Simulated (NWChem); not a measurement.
System: C2H5Cu; SMILES of its parts C=C.[CuH]

NWChem input:

```
start job
memory heap 200 mb stack 900 mb global 1100 mb
geometry units angstroms
  Cu     0.259542    -0.237872     0.450118
  H      1.002363    -1.356420     1.053708
  C     -0.484300     0.048778    -1.458342
  C     -0.742362     1.106944    -0.619842
  H      0.355234     0.055399    -2.134638
  H     -1.217379    -0.721404    -1.638141
  H     -1.737267     1.231440    -0.196755
  H     -0.149270     2.015841    -0.698109
end
basis spherical
  * library def2-svp
end
dft
  xc pbe0
  iterations 150
end
driver
  maxiter 120
end
task dft optimize
task dft freq
```

Excerpt of the output:

```
             Northwest Computational Chemistry Package (NWChem) 7.3.0
             --------------------------------------------------------

 CS  symmetry detected

                             Geometry "geometry" -> ""
                             -------------------------

 Output coordinates in angstroms (scale by  1.889725989 to convert to a.u.)

  No.       Tag          Charge          X              Y              Z
 ---- ---------------- ---------- -------------- -------------- --------------
    1 Cu                  29.0000     0.02130390     0.65001653     0.00000000
    2 H                    1.0000    -0.67988599     1.94446092     0.00000000
    3 C                    6.0000    -0.68153231    -1.29515955     0.00000000
    4 C                    6.0000     0.69112864    -1.22308008     0.00000000
    5 H                    1.0000    -1.23988876    -1.43676532     0.91146089
    6 H                    1.0000    -1.23988876    -1.43676532    -0.91146089
    7 H                    1.0000     1.24213619    -1.40598600    -0.92037699
    8 H                    1.0000     1.24213619    -1.40598600     0.92037699

 Effective nuclear repulsion energy (a.u.)     160.3292996675

      Symmetry information
      --------------------

 Group name             Cs
 Group number              2
 Group order               2
 No. of unique centers     6

                                Z-matrix (autoz)
                                --------

 Units are Angstrom for bonds and degrees for angles

      Type          Name      I     J     K     L     M      Value
      ----------- --------  ----- ----- ----- ----- ----- ----------
    1 Stretch                  1     2                       1.47216
    2 Stretch                  1     3                       2.06826
    3 Stretch                  1     4                       1.98926
    4 Stretch                  3     4                       1.37455
    5 Stretch                  3     5                       1.07823
    6 Stretch                  3     6                       1.07823
    7 Stretch                  4     7                       1.08819
    8 Stretch                  4     8                       1.08819
    9 Bend                     1     3     4                67.12818
   10 Bend                     1     3     5               107.42705
   11 Bend                     1     3     6               107.42705
   12 Bend                     1     4     3                73.32869
   13 Bend                     1     4     7               109.19393
   14 Bend                     1     4     8               109.19393
   15 Bend                     2     1     3               131.69002
   16 Bend                     2     1     4               171.23315
   17 Bend                     3     1     4                39.54313
   18 Bend                     3     4     7               119.79126
   19 Bend                     3     4     8               119.79126
   20 Bend                     4     3     5               121.60235
   21 Bend                     4     3     6               121.60235
   22 Bend                     5     3     6               115.41514
   23 Bend                     7     4     8               115.51270
   24 Torsion                  1     3     4     7        -102.94458
   25 Torsion                  1     3     4     8         102.94458
   26 Torsion                  1     4     3     5         -97.01351
   27 Torsion                  1     4     3     6          97.01351
   28 Torsion                  2     1     3     4         180.00000
   29 Torsion                  2     1     3     5         -62.37492
   30 Torsion                  2     1     3     6          62.37492
   31 Torsion                  2     1     4     3          -0.00000
   32 Torsion                  2     1     4     7         116.41818
   33 Torsion                  2     1     4     8        -116.41818
   34 Torsion                  3     1     4     7         116.41818
   35 Torsion                  3     1     4     8        -116.41818
   36 Torsion                  4     1     3     5         117.62508
   37 Torsion                  4     1     3     6        -117.62508
   38 Torsion                  5     3     4     7         160.04191
   39 Torsion                  5     3     4     8           5.93106
   40 Torsion                  6     3     4     7          -5.93106
   41 Torsion                  6     3     4     8        -160.04191

                           NWChem Geometry Optimization
                           ----------------------------

 maximum gradient threshold         (gmax) =   0.000450
 rms gradient threshold             (grms) =   0.000300
 maximum cartesian step threshold   (xmax) =   0.001800
 rms cartesian step threshold       (xrms) =   0.001200
 fixed trust radius                (trust) =   0.300000
 source of zmatrix                         =   autoz

          -------------------
          Energy Minimization
          -------------------

 Using diagonal initial Hessian
 Scaling for Hessian diagonals: bonds = 1.00  angles = 0.25  torsions = 0.10

          --------
          Step   0

                                 NWChem DFT Module
                                 -----------------

 Summary of "ao basis" -> "ao basis" (spherical)
 ------------------------------------------------------------------------------
       Tag                 Description            Shells   Functions and Types
 ---------------- ------------------------------  ------  ---------------------
 Cu                         def2-svp                11       31   5s3p2d1f
 H                          def2-svp                 3        5   2s1p
 C                          def2-svp                 6       14   3s2p1d

      Symmetry analysis of basis
      --------------------------

        a'         55
        a"         29

            General Information
            -------------------
          SCF calculation type: DFT
          Wavefunction type:  closed shell.
          No. of atoms     :     8
          No. of electrons :    46
           Alpha electrons :    23
            Beta electrons :    23
          Charge           :     0
          Spin multiplicity:     1
          Use of symmetry is: on ; symmetry adaption is: on
          Maximum number of iterations: 150
          AO basis - number of functions:    84
                     number of shells:    38
          Convergence on energy requested:  1.00D-06
          Convergence on density requested:  1.00D-05
          Convergence on gradient requested:  5.00D-04

              XC Information
              --------------
                         PBE0 Method XC Functional
                     Hartree-Fock (Exact) Exchange  0.250
          PerdewBurkeErnzerhof Exchange Functional  0.750
            Perdew 1991 LDA Correlation Functional  1.000 local
           PerdewBurkeErnz. Correlation Functional  1.000 non-local

             Grid Information
             ----------------
          Grid used for XC integration:  medium
          Radial quadrature: Mura-Knowles
          Angular quadrature: Lebedev.
          Tag              B.-S. Rad. Rad. Pts. Rad. Cut. Ang. Pts.
          ---              ---------- --------- --------- ---------
          Cu                  1.35      112           9.0       590
          H                   0.35       45          11.0       434
          C                   0.70       49          10.0       434
          Grid pruning is: on
          Number of quadrature shells:   345
          Spatial weights used:  Erf1

      Superposition of Atomic Density Guess
      -------------------------------------

 Sum of atomic energies:       -1716.43124207

      Non-variational initial energy
      ------------------------------

 Total energy =   -1717.840458
 1-e energy   =   -2703.653841
 2-e energy   =     825.484083
 HOMO         =      -0.349641
 LUMO         =      -0.084614

      Symmetry analysis of molecular orbitals - initial
      -------------------------------------------------

  Numbering of irreducible representations:

     1 a'          2 a"

  Orbital symmetries:

     1 a'          2 a'          3 a'          4 a'          5 a"
     6 a'          7 a'          8 a'          9 a'         10 a'
    11 a"         12 a'         13 a'         14 a'         15 a"
    16 a'         17 a"         18 a'         19 a"         20 a'
    21 a'         22 a"         23 a'         24 a'         25 a'
    26 a'         27 a"         28 a"         29 a'         30 a'
    31 a"         32 a'         33 a'

[...]

      ----------------------
      Optimization converged
      ----------------------

  Step       Energy      Delta E   Gmax     Grms     Xrms     Xmax
  ---- ---------------- -------- -------- -------- -------- --------
@   12   -1719.05830501 -2.5D-07  0.00005  0.00001  0.00049  0.00120
                                     ok       ok       ok       ok

                                Z-matrix (autoz)
                                --------

 Units are Angstrom for bonds and degrees for angles

      Type          Name      I     J     K     L     M      Value     Gradient
      ----------- --------  ----- ----- ----- ----- ----- ---------- ----------
    1 Stretch                  1     2                       1.53190    0.00005
    2 Stretch                  1     3                       2.09807    0.00000
    3 Stretch                  1     4                       2.09824    0.00000
    4 Stretch                  3     4                       1.36167    0.00003
    5 Stretch                  3     5                       1.09518    0.00003
    6 Stretch                  3     6                       1.09518    0.00003
    7 Stretch                  4     7                       1.09512   -0.00001
    8 Stretch                  4     8                       1.09512   -0.00001
    9 Bend                     1     3     4                71.07188   -0.00001
   10 Bend                     1     3     5               103.70892    0.00000
   11 Bend                     1     3     6               103.70892    0.00000
   12 Bend                     1     4     3                71.05856   -0.00001
   13 Bend                     1     4     7               103.70516    0.00000
   14 Bend                     1     4     8               103.70516    0.00000
   15 Bend                     2     1     3               161.08607   -0.00001
   16 Bend                     2     1     4               161.04437   -0.00001
   17 Bend                     3     1     4                37.86957    0.00002
   18 Bend                     3     4     7               121.45313   -0.00000
   19 Bend                     3     4     8               121.45313   -0.00000
   20 Bend                     4     3     5               121.46379    0.00000
   21 Bend                     4     3     6               121.46379    0.00000
   22 Bend                     5     3     6               116.41561   -0.00000
   23 Bend                     7     4     8               116.43917    0.00001
   24 Torsion                  1     3     4     7         -94.80218    0.00000
   25 Torsion                  1     3     4     8          94.80218   -0.00000
   26 Torsion                  1     4     3     5         -94.81140    0.00000
   27 Torsion                  1     4     3     6          94.81140   -0.00000
   28 Torsion                  2     1     3     4         180.00000    0.00000
   29 Torsion                  2     1     3     5         -61.03173    0.00000
   30 Torsion                  2     1     3     6          61.03173   -0.00000
   31 Torsion                  2     1     4     3         180.00000    0.00000
   32 Torsion                  2     1     4     7         -61.04326   -0.00000
   33 Torsion                  2     1     4     8          61.04326    0.00000
   34 Torsion                  3     1     4     7         118.95674   -0.00000
   35 Torsion                  3     1     4     8        -118.95674    0.00000
   36 Torsion                  4     1     3     5         118.96827    0.00000
   37 Torsion                  4     1     3     6        -118.96827   -0.00000
   38 Torsion                  5     3     4     7         170.38642    0.00001
   39 Torsion                  5     3     4     8          -0.00922   -0.00000
   40 Torsion                  6     3     4     7           0.00922    0.00000
   41 Torsion                  6     3     4     8        -170.38642   -0.00001

                         Geometry "geometry" -> "geometry"
                         ---------------------------------

 Output coordinates in angstroms (scale by  1.889725989 to convert to a.u.)

[...]

 Rotational Constants
 --------------------
 A=   0.805012 cm-1  (  1.158207 K)
 B=   0.197487 cm-1  (  0.284133 K)
 C=   0.169739 cm-1  (  0.244211 K)

 Temperature                      =   298.15K
 frequency scaling parameter      =   1.0000

 Zero-Point correction to Energy  =   36.674 kcal/mol  (  0.058444 au)
 Thermal correction to Energy     =   39.745 kcal/mol  (  0.063338 au)
 Thermal correction to Enthalpy   =   40.337 kcal/mol  (  0.064281 au)

 Total Entropy                    =   69.654 cal/mol-K
   - Translational                =   39.451 cal/mol-K (mol. weight =  91.9689)
   - Rotational                   =   23.596 cal/mol-K (symmetry #  =        1)
   - Vibrational                  =    6.607 cal/mol-K

 Cv (constant volume heat capacity) =   16.140 cal/mol-K
   - Translational                  =    2.979 cal/mol-K
   - Rotational                     =    2.979 cal/mol-K
   - Vibrational                    =   10.181 cal/mol-K

[normal modes left out]

 ----------------------------------------------------------------------------
 Normal Eigenvalue ||           Projected Infra Red Intensities
  Mode   [cm**-1]  || [atomic units] [(debye/angs)**2] [(KM/mol)] [arbitrary]
 ------ ---------- || -------------- ----------------- ---------- -----------
    1       -0.000 ||    0.002564           0.059         2.499       1.385
    2       -0.000 ||    0.000002           0.000         0.002       0.001
    3        0.000 ||    0.003085           0.071         3.008       1.667
    4        0.000 ||    0.000058           0.001         0.056       0.031
    5        0.000 ||    0.006551           0.151         6.386       3.540
    6        0.000 ||    0.005764           0.133         5.619       3.114
    7      252.432 ||    0.071811           1.657        70.005      38.803
    8      321.512 ||    0.004155           0.096         4.050       2.245
    9      351.357 ||    0.067878           1.566        66.171      36.678
   10      368.747 ||    0.038586           0.890        37.616      20.850
   11      467.264 ||    0.090448           2.087        88.174      48.874
   12      808.277 ||    0.001805           0.042         1.760       0.975
   13      952.170 ||    0.013201           0.305        12.869       7.133
   14      959.018 ||    0.033699           0.777        32.852      18.209
   15     1015.654 ||    0.000000           0.000         0.000       0.000
   16     1205.701 ||    0.000000           0.000         0.000       0.000
   17     1326.135 ||    0.002842           0.066         2.770       1.535
   18     1433.405 ||    0.012941           0.299        12.615       6.993
   19     1622.539 ||    0.000326           0.008         0.318       0.176
   20     1770.003 ||    0.085806           1.980        83.648      46.365
   21     3145.714 ||    0.000001           0.000         0.001       0.001
   22     3157.495 ||    0.002127           0.049         2.073       1.149
   23     3245.920 ||    0.000000           0.000         0.000       0.000
   24     3263.009 ||    0.000507           0.012         0.494       0.274
 ----------------------------------------------------------------------------
```

Level: PBE0/def2-SVP. The printed entropy takes a lower symmetry number than the molecule has.
